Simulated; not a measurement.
Intended: F3OTa, singlet, at a GFN2-xTB geometry (such geometries of metal compounds can be far from the true shape) (core potentials on Ta), SVWN5/def2-SVP.

The input:
Input:
```yaml
crystal:
  periodic: [false, false, false]
  atoms:
    - {symbol: Ta, position: [0.01693925, 0.00907486, -0.01955256]}
    - {symbol: O, position_ang: [1.06782099, 0.57206336, -1.23255967]}
    - {symbol: F, position_ang: [0.97007396, -0.95600876, 1.21861489]}
    - {symbol: F, position_ang: [-1.26946365, -1.06429425, -0.77185379]}
    - {symbol: F, position_ang: [-0.78718062, 1.43819507, 0.80744046]}
basis:
  gaussian:
    orbitals: def2-SVP
hamiltonian:
  xc: {name: SVWN5}
```

What the program printed (banner, timings and long lists left out):

```
Error: invalid value for `crystal.atoms`: an atom of a molecule in open space has symbol and position_ang alone
```

Q: Find the mistake and give the fix.

A: position was typed without its unit. The program stops before any SCF cycle: `Error: invalid value for 'crystal.atoms': an atom of a molecule in open space has symbol and position_ang alone`. Mend: position_ang.
```diff
   atoms:
-    - {symbol: Ta, position: [0.01693925, 0.00907486, -0.01955256]}
+    - {symbol: Ta, position_ang: [0.01693925, 0.00907486, -0.01955256]}
```
The mended run converges to -429.24956 Eh.
